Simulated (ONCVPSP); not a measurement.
## PBE ONCV dataset for curium, scalar-relativistic all-electron reference.

Cm, optimised norm-conserving Vanderbilt (ONCV), made with ONCVPSP 4.0.1 (PBE, scalar-relativistic). Core [Xe] 4f14, reference 5d10 5f7 6s2 6p6 6d1 7s2. Waves: 6s+7s: rc 2.45 bohr, ncon 3, nbas 6, qcut 6.5 1/bohr, 2 projectors; 6p: rc 2.45 bohr, ncon 4, nbas 7, qcut 6.7 1/bohr, 3 projectors, debl 3.5 Ha; 5d+6d: rc 1.45 bohr, ncon 4, nbas 8, qcut 12.9 1/bohr, 2 projectors; 5f: rc 1.45 bohr, ncon 4, nbas 8, qcut 11.9 1/bohr, 1 projector. Local part: polynomial inside 1.35 bohr (lpopt 5, dvloc0 0 Ha). Core correction: Teter function, fcfact 1.75, rcfact 1.25.

* Cutoffs needed: 55 Ha and 62 Ha (the cutoffs (Ha) at which the residual kinetic energy of the hardest occupied pseudo-wave falls to 1 and 0.1 mHa per electron)
* Ghost test: ghosts flagged at negative energy: s at -53.6 eV; GHOST(+) flagged for p at 213.0 eV; a true bound ghost makes a file unfit for plane-wave use
* Configuration tests: 1 of 4 tests not solved or not reliable
* rms error of d²Exc/dni dnj: 3.17 mHa without and 2.34 mHa with the model core

The ONCVPSP run behind this took 7.3 s of wall time on one thread (processor not recorded).
